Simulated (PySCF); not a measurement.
**Telling settings apart by their effects on PBE0/6-311+G(2d,p) results**

Settings: PySCF, density fitting, no solvent, no relativity; the PBE0-D3(BJ)/def2-SVP geometry of a molecule is the same in every run. Shieldings use GIAOs. All basis functions are spherical. Starting from PBE0/6-311+G(2d,p), one thing was changed at a time: the basis to pcSseg-0, the basis to cc-pVDZ, the basis to 6-31G, the basis to cc-pVTZ.

Changes against PBE0/6-311+G(2d,p) in 5 molecules:

```
       molecule  changed to  mean 17O shielding (ppm)  mean 13C shielding (ppm)  mean 1H shielding (ppm)  HOMO energy (eV)
O=C/C=C/O[SiH3]    pcSseg-0                     -41.4                      -3.5                    +1.18             +0.14
O=C/C=C/O[SiH3]     cc-pVDZ                     +15.2                     +16.5                    +0.15             +0.30
O=C/C=C/O[SiH3]       6-31G                      +4.1                     +20.1                    +1.03             +0.31
O=C/C=C/O[SiH3]     cc-pVTZ                      -3.4                      +1.0                    -0.06             +0.09
 O=C1COC[SiH2]1    pcSseg-0                     -61.5                      +1.0                    +1.01             -0.03
 O=C1COC[SiH2]1     cc-pVDZ                     +13.7                     +15.3                    +0.03             +0.28
 O=C1COC[SiH2]1       6-31G                      -7.9                     +19.3                    +0.99             +0.15
 O=C1COC[SiH2]1     cc-pVTZ                      -4.1                      +1.0                    -0.08             +0.10
 O=C1CCN[SiH2]1    pcSseg-0                    -135.6                      +2.1                    +1.34             -0.03
 O=C1CCN[SiH2]1     cc-pVDZ                     +17.8                     +14.1                    +0.02             +0.27
 O=C1CCN[SiH2]1       6-31G                     -12.4                     +18.0                    +1.18             +0.15
 O=C1CCN[SiH2]1     cc-pVTZ                     -11.8                      +0.7                    -0.14             +0.10
 O=C1OCC[SiH2]1    pcSseg-0                     -40.0                      +4.3                    +1.19             +0.03
 O=C1OCC[SiH2]1     cc-pVDZ                     +19.2                     +13.6                    +0.02             +0.33
 O=C1OCC[SiH2]1       6-31G                      -4.1                     +17.1                    +1.10             +0.20
 O=C1OCC[SiH2]1     cc-pVTZ                      -1.9                      +0.9                    -0.12             +0.12
   CO[SiH2]CC#N    pcSseg-0                     +34.5                      +0.8                    +1.09             +0.28
   CO[SiH2]CC#N     cc-pVDZ                     +11.4                     +13.1                    -0.05             +0.25
   CO[SiH2]CC#N       6-31G                     +20.7                     +14.4                    +0.99             +0.42
   CO[SiH2]CC#N     cc-pVTZ                      +3.7                      +1.1                    -0.13             +0.05
```

For `C1=CO[SiH2]OC1` the PBE0/6-311+G(2d,p) run gave mean 17O shielding 259.9 ppm, mean 13C shielding 80.1 ppm, mean 1H shielding 26.33 ppm, HOMO energy -6.70 eV. The changed runs lost their labels:

| run | mean 17O shielding (ppm) | mean 13C shielding (ppm) | mean 1H shielding (ppm) | HOMO energy (eV) |
| --- | --- | --- | --- | --- |
| A | 275.6 | 94.4 | 26.36 | -6.51 |
| B | 295.1 | 82.1 | 27.38 | -6.76 |
| C | 285.1 | 99.6 | 27.19 | -6.54 |
| D | 262.9 | 80.5 | 26.20 | -6.64 |

Q: Which run belongs to which change?

A: A: cc-pVDZ; B: pcSseg-0; C: 6-31G; D: cc-pVTZ.

| run | change of mean 17O shielding (ppm), here / mean of the others | change of mean 13C shielding (ppm), here / mean of the others | change of mean 1H shielding (ppm), here / mean of the others | change of HOMO energy (eV), here / mean of the others | next best match |
| --- | --- | --- | --- | --- | --- |
| A | +15.7 / +15.5 | +14.3 / +14.5 | +0.03 / +0.03 | +0.19 / +0.29 | cc-pVTZ |
| B | +35.2 / -48.8 | +2.0 / +0.9 | +1.05 / +1.16 | -0.06 / +0.08 | 6-31G |
| C | +25.2 / +0.1 | +19.5 / +17.8 | +0.86 / +1.06 | +0.16 / +0.25 | cc-pVDZ |
| D | +3.0 / -3.5 | +0.4 / +0.9 | -0.13 / -0.11 | +0.06 / +0.09 | cc-pVDZ |

Each run is given to the change whose mean effect on the other molecules lies nearest, every quantity measured in units of its scatter between molecules.

Q: Would one quantity have been enough? Give each run to the change with the nearest mean effect on that quantity alone.

A: mean 13C shielding: 4 of 4 runs rightly; mean 1H shielding: 3 of 4 runs rightly; mean 17O shielding: 1 of 4 runs rightly; HOMO energy: 1 of 4 runs rightly.

Only sets that this rule tells apart clearly are shown.

Wall time of the runs with 12 to 13 atoms in the input: PBE0/6-31G NMR shielding (6 runs), 5.5 to 10 s each; PBE0/pcSseg-0 NMR shielding (6 runs), 5.8 to 9 s each; PBE0/cc-pVDZ NMR shielding (6 runs), 11 to 17 s each; PBE0/6-311+G(2d,p) NMR shielding (6 runs), 25 to 34 s each; PBE0/cc-pVTZ NMR shielding (6 runs), 39 to 57 s each. They ran on one thread of various Arm Neoverse and Intel Xeon processors. Each time covers all that its run computed. The hosts were shared with other jobs, which can slow a run.
